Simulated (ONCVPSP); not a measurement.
# PBE ONCV dataset for curium (Cm), scalar-relativistic all-electron reference.

| Property | Result |
| --- | --- |
| Element | Cm (Z = 96) |
| Generator | ONCVPSP 4.0.1 |
| Type | optimised norm-conserving Vanderbilt (ONCV) |
| Functional | PBE |
| Relativity | scalar-relativistic |
| Frozen core | [Xe] 4f14 5d10 |
| Valence charge | 18 |
| Reference configuration | 5f7 6s2 6p6 6d1 7s2 |
| Partial waves | 6s+7s: rc 2.05 bohr, ncon 4, nbas 7, qcut 6.6 1/bohr, 2 projectors; 6p: rc 2.55 bohr, ncon 4, nbas 8, qcut 5.3 1/bohr, 2 projectors, debl 2.5 Ha; 6d: rc 4.00 bohr, ncon 4, nbas 8, qcut 3.3 1/bohr, 2 projectors, debl 3.1 Ha; 5f: rc 1.60 bohr, ncon 4, nbas 9, qcut 12.4 1/bohr, 2 projectors, debl 3.2 Ha |
| Local potential | polynomial inside 1.10 bohr (lpopt 5, dvloc0 4 Ha) |
| Core correction | Teter function fitted to the true core (icmod 2), fcfact 0.65 |

Poles of the logarithmic derivatives, all-electron (AE) and pseudo (PS). s: poles at -1.7, 4.9 (AE) and -1.7, 4.8 (PS) Ha. p: poles at -0.7, 3.3 (AE) and -0.7, 0.6, 3.3 (PS) Ha. d: poles at 0.1, 1.4, 3.6 (AE) and 0.0, 0.6, 1.6, 3.7 (PS) Ha. f: poles at 0.5 (AE) and 0.5 (PS) Ha. Test radii: s 2.08, p 2.59, d 4.06, f 1.63 bohr.

- Cutoffs needed: 53 Ha and 60 Ha (the cutoffs (Ha) at which the residual kinetic energy of the hardest occupied pseudo-wave falls to 1 and 0.1 mHa per electron)
- Ghost test: ghosts flagged at negative energy: s at -219.3 eV; GHOST(+) flagged for p at 15.8 eV, d at 17.3 eV; a true bound ghost makes a file unfit for plane-wave use
- Configuration tests: 1 of 4 tests not solved or not reliable
- rms error of d²Exc/dni dnj: 4.06 mHa without and 0.95 mHa with the model core

Timing: the ONCVPSP run behind this needed 8.4 s on one thread (processor not recorded).
